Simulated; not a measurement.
Results of a calculation; reference values are marked as such.
The actinium ion Ac59+, 30 electrons, occupied as [Ar] 3d10 4s2.

Level of theory: scalar-relativistic Kohn-Sham, PBE, spin-unpolarised, spherical densities, point nucleus (a radial shooting solver on a logarithmic mesh with Libxc functionals).

Energy parts (eV):
total: -620649.67
kinetic: 732704.51
electron-nucleus: -1445378.93
Hartree: 100396.08
exchange-correlation: -8371.34

Orbitals (lengths in bohr, moments of r in powers of bohr; <r^-3> diverges for s and p1/2; r(max) is where P^2 peaks):
| orbital | occ. | eigenvalue (eV) | <r^-3> | r(max) | <r^4> | <r> |
|---|---|---|---|---|---|---|
| 1s | 2 | -110681.5 | - | 0.008602 | 2.323e-07 | 0.01431 |
| 2s | 2 | -23266.17 | - | 0.05070 | 0.00003203 | 0.06004 |
| 2p | 6 | -20095.13 | 41550 | 0.04296 | 0.00002822 | 0.05547 |
| 3s | 2 | -8238.669 | - | 0.1420 | 0.001049 | 0.1524 |
| 3p | 6 | -7340.780 | 10440 | 0.1435 | 0.001187 | 0.1549 |
| 3d | 10 | -6563.283 | 1202 | 0.1166 | 0.0008732 | 0.1398 |
| 4s | 2 | -4082.478 | - | 0.2976 | 0.01411 | 0.2997 |
| 4p | 0 | -3741.688 | 3739 | 0.3096 | 0.01673 | 0.3107 |
| 5s | 0 | -2438.143 | - | 0.5183 | 0.1024 | 0.4974 |

The highest occupied level is 4s at -4082.5 eV. For comparison, the ionisation energy in NIST's Atomic Spectra Database is 4093 eV (theoretical). In exact Kohn-Sham theory the highest level is minus the ionisation energy, but local and semilocal functionals leave it too shallow, through self-interaction and a potential that decays too fast; potentials with the right tail come closer. Summed over all electrons, <r^2> = 0.6805 bohr^2, which gives a Langevin (diamagnetic) susceptibility term of -0.539 x 10^-6 cm^3/mol.

Beside tabulated values, note that scalar-relativistic runs lack spin-orbit coupling.

The run behind this needed 0.11 s of wall time on one thread (processor not recorded).
